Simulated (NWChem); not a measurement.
```json
[
 {"": "A", "SMILES": "[Si]=S", "formula": "SiS, singlet", "geometry optimised at": "PBE0-D3(BJ)/def2-TZVP"},
 {"": "B", "SMILES": "[F][W]([F])(=[O])([F])[F]", "formula": "WOF4", "geometry optimised at": "PBE0/def2-SVP"},
 {"": "C", "SMILES": "[CH3][Mg][CH3]", "formula": "C2H6Mg", "geometry optimised at": "B3LYP/6-31G* (spherical d)"},
 {"": "D", "SMILES": "[Cl][Ba][Cl]", "formula": "BaCl2", "geometry optimised at": "PBE-D3(BJ)/def2-SVP"}
]
```

### Question
Rank by dipole moment, lowest first, as NWChem gives it at MPW1K/def2-SVP; def2 core potentials past Kr.

### Answer
C (0.00 D), B (0.76 D), A (1.73 D), D (8.00 D)
